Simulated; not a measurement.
Reaction (formal exchange of groups at the Si–Al bond): `C[SiH2][Al]1[CH2][SiH2]1` + `BB` → `BB[SiH2]C` + `[CH2]1[AlH][SiH2]1`

Program: an electronic-structure code. Geometries: PBE0-D4/def2-TZVP. ΔE: electronic, gas phase. CCSD(T)/CBS is the MP2 limit (def2-TZVPP, def2-QZVPP) plus CCSD(T) − MP2 in def2-TZVPP, frozen cores. One conformer a species, not always the lowest.

`C[SiH2][Al]1[CH2][SiH2]1`:

Cartesian coordinates in Å:
```
C 1.423 -2.105 -1.578
Si -0.287 -1.414 -1.221
Al -0.288 0.474 0.337
C -1.491 1.646 1.357
Si 0.287 2.249 1.751
H 1.890 -2.477 -0.664
H 1.363 -2.930 -2.292
H 2.073 -1.334 -1.997
H -1.169 -2.489 -0.678
H -0.918 -0.942 -2.490
H -2.079 1.270 2.195
H -2.095 2.355 0.784
H 0.696 2.055 3.170
H 0.593 3.643 1.326
```

`BB`:

Cartesian coordinates in Å:
```
B 0.102 0.769 -0.246
B -0.101 -0.769 0.245
H 0.945 1.080 -1.043
H -0.583 1.665 0.166
H -0.841 -1.528 -0.319
H 0.479 -1.217 1.197
```

`BB[SiH2]C`:

```xyz
12

B    -1.828   -1.387    0.921
B    -0.422   -1.273    0.157
Si    0.556    0.486    0.419
C     1.121    1.219   -1.215
H    -1.920   -1.731    2.068
H    -2.844   -1.008    0.402
H     0.137   -2.068   -0.541
H     1.734    0.150    1.275
H    -0.244    1.498    1.165
H     1.760    0.516   -1.753
H     1.685    2.140   -1.047
H     0.266    1.458   -1.851
```

`[CH2]1[AlH][SiH2]1`:

Z-matrix (Å, degrees):
```
C
Si 1 1.924
Al 1 1.951 2 73.8
H 1 1.089 2 119.6 3 126.4
H 1 1.098 2 111.0 3 -105.5
H 2 1.489 1 112.6 3 -109.3
H 2 1.489 1 117.3 3 122.4
H 3 1.581 1 142.0 2 178.7
```

```
             level  ΔE (kJ/mol)
SCS-MP2/def2-TZVPP         21.1
     HF/def2-QZVPP         23.4
```

(1) What does CCSD(T)/CBS give? (Estimate.)

Largest T1 diagnostic among the species: 0.013.

Answers

(1) The calculation gave: +19.0 kJ/mol. The listed levels differ from it by 2.1, 4.4 kJ/mol.

In def2-TZVPP, CCSD(T) changes the Hartree–Fock value by −3.3 kJ/mol (the triples alone add −0.0 kJ/mol) and MP2 changes it by −3.8 kJ/mol.

CCSD(T)/CBS has its own doubt, a few kJ/mol and more with outer-core shells, so smaller differences from it don't rank the levels.

Wall times of runs on species here (6 to 14 atoms): PBE0-D4/def2-TZVPP single point (4 runs), 0.75 to 7 s each on 2 to 4 threads; MP2/def2-QZVPP single point (4 runs), 3.2 to 49 s each on 2 to 4 threads; PBE0-D4/def2-TZVP relaxation (4 runs), 2.6 s to 1.8 min each on 2 to 4 threads; PBE0-D4/def2-TZVP vibrational analysis (3 runs), 17 s to 3.5 min each on 2 threads; CCSD(T)/def2-TZVPP single point (4 runs), 2.3 s to 15 min each on 2 to 4 threads. The processor was Arm Neoverse V1. The hosts were shared, so the times are rough. The program was a development build.
